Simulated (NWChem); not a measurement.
System: AlH₅O₂; SMILES of its parts O.[OH][AlH2]

The following NWChem deck was run.

```
start job
memory heap 200 mb stack 900 mb global 1100 mb
geometry units angstroms noautoz
  Al     0.742039     0.117364     0.041539
  H      1.574341    -0.258917    -1.268479
  H      1.463687     0.451358     1.421042
  O     -0.849451     0.829251    -0.222584
  H     -1.152194     1.684710     0.083471
  O     -0.366361    -1.541359     0.260078
  H     -1.164910    -0.984857     0.094748
  H     -0.303307    -2.181803    -0.460489
end
basis spherical
  * library 6-31g*
end
dft
  xc scan
  iterations 150
  mulliken
end
task dft energy
```

Parts of the log:

```
             Northwest Computational Chemistry Package (NWChem) 7.3.0
             --------------------------------------------------------

 C1  symmetry detected

                             Geometry "geometry" -> ""
                             -------------------------

 Output coordinates in angstroms (scale by  1.889725989 to convert to a.u.)

  No.       Tag          Charge          X              Y              Z
 ---- ---------------- ---------- -------------- -------------- --------------
    1 Al                  13.0000     0.73341530     0.27527106     0.00232557
    2 H                    1.0000     1.46301293     0.07860435    -1.40461105
    3 H                    1.0000     1.55830405     0.42609444     1.35590128
    4 O                    8.0000    -0.86865025     1.01046055    -0.04528607
    5 H                    1.0000    -1.14205133     1.81682557     0.39307497
    6 O                    8.0000    -0.36642918    -1.40153466     0.08192798
    7 H                    1.0000    -1.17142640    -0.83075285     0.05198486
    8 H                    1.0000    -0.36160262    -1.94070240    -0.71971781

 Effective nuclear repulsion energy (a.u.)     115.3404054119

                                 NWChem DFT Module
                                 -----------------

 Summary of "ao basis" -> "ao basis" (spherical)
 ------------------------------------------------------------------------------
       Tag                 Description            Shells   Functions and Types
 ---------------- ------------------------------  ------  ---------------------
 Al                          6-31g*                  8       18   4s3p1d
 H                           6-31g*                  2        2   2s
 O                           6-31g*                  6       14   3s2p1d

            General Information
            -------------------
          SCF calculation type: DFT
          Wavefunction type:  closed shell.
          No. of atoms     :     8
          No. of electrons :    34
           Alpha electrons :    17
            Beta electrons :    17
          Charge           :     0
          Spin multiplicity:     1
          Use of symmetry is: off; symmetry adaption is: off
          Maximum number of iterations: 150
          AO basis - number of functions:    56
                     number of shells:    30
          Convergence on energy requested:  1.00D-06
          Convergence on density requested:  1.00D-05
          Convergence on gradient requested:  5.00D-04

              XC Information
              --------------
                         SCAN Method XC Functional
                  SCAN metaGGA Exchange Functional  1.000
                        SCAN Correlation Potential  1.000

             Grid Information
             ----------------
          Grid used for XC integration:  medium
          Radial quadrature: Mura-Knowles
          Angular quadrature: Lebedev.
          Tag              B.-S. Rad. Rad. Pts. Rad. Cut. Ang. Pts.
          ---              ---------- --------- --------- ---------
          Al                  1.25       88           8.0       590
          H                   0.35       45          10.0       434
          O                   0.60       49           9.0       434
          Grid pruning is: on
          Number of quadrature shells:   411
          Spatial weights used:  Erf1

      Superposition of Atomic Density Guess
      -------------------------------------

 Sum of atomic energies:        -393.85851786

      Non-variational initial energy
      ------------------------------

 Total energy =    -394.555889
 1-e energy   =    -774.054333
 2-e energy   =     264.158038
 HOMO         =      -0.348534
 LUMO         =       0.037179

     ---------------------------------------------
      Total Density - Mulliken Population Analysis
     ---------------------------------------------

    Atom       Charge   Shell Charges
 -----------   ------   -------------------------------------------------------
    1 Al  13    12.18   2.00  2.00  5.97  0.78  0.83  0.25  0.19  0.16
    2 H    1     1.19   0.48  0.71
    3 H    1     1.18   0.48  0.70
    4 O    8     9.18   2.00  0.94  3.21  0.92  2.12  0.01
    5 H    1     0.45   0.36  0.09
    6 O    8     8.96   2.00  0.91  3.06  0.92  2.05  0.01
    7 H    1     0.44   0.34  0.10
    8 H    1     0.43   0.34  0.09

   convergence    iter        energy       DeltaE   RMS-Dens  Diis-err
 ---------------- ----- ----------------- --------- --------- ---------
 d= 0,ls=0.0,diis     1   -395.7885920337 -5.11D+02  2.18D-02  7.00D-01
 d= 0,ls=0.0,diis     2   -395.6776940958  1.11D-01  1.48D-02  1.84D+00
 d= 0,ls=0.0,diis     3   -395.8581783096 -1.80D-01  2.39D-03  4.25D-02
 d= 0,ls=0.0,diis     4   -395.8614422293 -3.26D-03  9.16D-04  1.08D-02
 d= 0,ls=0.0,diis     5   -395.8623836892 -9.41D-04  1.70D-04  3.87D-04
  Resetting Diis
 d= 0,ls=0.0,diis     6   -395.8624201254 -3.64D-05  2.59D-05  1.77D-06
 d= 0,ls=0.0,diis     7   -395.8624203310 -2.06D-07  1.22D-05  1.98D-07
 d= 0,ls=0.0,diis     8   -395.8624203378 -6.81D-09  5.75D-06  1.75D-07

         Total DFT energy =     -395.862420337761
      One electron energy =     -777.385406294171
           Coulomb energy =      303.923293576147
    Exchange-Corr. energy =      -37.740713031607
 Nuclear repulsion energy =      115.340405411871

 Numeric. integr. density =       33.999992757419

                       DFT Final Molecular Orbital Analysis
                       ------------------------------------

 Vector   15  Occ=2.000000D+00  E=-2.748696D-01
              MO Center= -3.9D-02,  6.2D-01, -4.5D-01, r^2= 2.5D+00
   Bfn.  Coefficient  Atom+Function         Bfn.  Coefficient  Atom+Function
  ----- ------------  ---------------      ----- ------------  ---------------
    27      0.385976  4 O  pz                31      0.289858  4 O  pz
    25      0.260481  4 O  px                 9      0.212456  1 Al pz
    19     -0.190805  2 H  s                 29      0.184458  4 O  px
    20     -0.177135  2 H  s                  7     -0.156015  1 Al px
    13      0.101954  1 Al pz                 5     -0.091618  1 Al pz

 Vector   16  Occ=2.000000D+00  E=-2.662935D-01
              MO Center= -2.9D-01,  7.4D-01,  2.5D-01, r^2= 2.3D+00
   Bfn.  Coefficient  Atom+Function         Bfn.  Coefficient  Atom+Function
  ----- ------------  ---------------      ----- ------------  ---------------
    25      0.383975  4 O  px                26      0.295660  4 O  py
    29      0.285716  4 O  px                30      0.239366  4 O  py
    27     -0.197014  4 O  pz                22     -0.175480  3 H  s
    21     -0.156136  3 H  s                 31     -0.151447  4 O  pz
     9     -0.138962  1 Al pz                 7     -0.132585  1 Al px

 Vector   17  Occ=2.000000D+00  E=-2.301302D-01
              MO Center=  6.5D-01,  4.8D-01, -2.3D-02, r^2= 3.3D+00
   Bfn.  Coefficient  Atom+Function         Bfn.  Coefficient  Atom+Function
  ----- ------------  ---------------      ----- ------------  ---------------
    27      0.347695  4 O  pz                20      0.304765  2 H  s
    22     -0.295687  3 H  s                 31      0.282914  4 O  pz
     9     -0.219107  1 Al pz                21     -0.204140  3 H  s
    19      0.199229  2 H  s                 26     -0.128520  4 O  py
    30     -0.105114  4 O  py                 5      0.101684  1 Al pz

 Vector   18  Occ=0.000000D+00  E= 4.528319D-03
              MO Center=  5.4D-01, -3.4D-01, -1.9D-01, r^2= 5.5D+00
   Bfn.  Coefficient  Atom+Function         Bfn.  Coefficient  Atom+Function
  ----- ------------  ---------------      ----- ------------  ---------------
    12      0.708124  1 Al py                44      0.627601  6 O  s
    56     -0.407883  8 H  s                  8      0.298960  1 Al py
    11      0.231582  1 Al px                10     -0.217100  1 Al s
    40      0.173362  6 O  s                 47     -0.140184  6 O  pz
    43     -0.125755  6 O  pz                30     -0.119229  4 O  py

 Vector   19  Occ=0.000000D+00  E= 2.415856D-02
              MO Center= -1.1D-01,  4.4D-01, -6.9D-02, r^2= 5.7D+00
   Bfn.  Coefficient  Atom+Function         Bfn.  Coefficient  Atom+Function
  ----- ------------  ---------------      ----- ------------  ---------------
    10      0.634329  1 Al s                 28     -0.577117  4 O  s
    11     -0.567339  1 Al px                44     -0.471244  6 O  s
    56      0.447290  8 H  s                 12      0.398002  1 Al py
    54      0.213322  7 H  s                  8      0.189947  1 Al py
    38      0.177718  5 H  s                 47      0.154919  6 O  pz

 Vector   20  Occ=0.000000D+00  E= 8.269678D-02
              MO Center=  1.3D+00,  4.2D-02, -1.4D-01, r^2= 5.7D+00
   Bfn.  Coefficient  Atom+Function         Bfn.  Coefficient  Atom+Function
  ----- ------------  ---------------      ----- ------------  ---------------
    11      0.989485  1 Al px                20     -0.639941  2 H  s
    54      0.574933  7 H  s                 56      0.570698  8 H  s
    22     -0.496540  3 H  s                 44     -0.455107  6 O  s
    10      0.439362  1 Al s                  7      0.288533  1 Al px
    13     -0.233473  1 Al pz                28      0.191502  4 O  s

     ---------------------------------------------
      Total Density - Mulliken Population Analysis
     ---------------------------------------------

    Atom       Charge   Shell Charges
 -----------   ------   -------------------------------------------------------
    1 Al  13    12.41   2.00  2.00  5.97  0.71  1.11  0.20  0.21  0.22
    2 H    1     1.17   0.49  0.68
    3 H    1     1.16   0.49  0.67
    4 O    8     8.86   2.00  0.89  2.93  0.97  2.07  0.01
    5 H    1     0.57   0.47  0.10
    6 O    8     8.79   2.00  0.90  2.95  0.98  1.94  0.02
    7 H    1     0.52   0.43  0.09
    8 H    1     0.53   0.46  0.07

[...]
```

Level: SCAN/6-31G* (spherical d). All runs use the structure optimised with PBE0/def2-SVP.
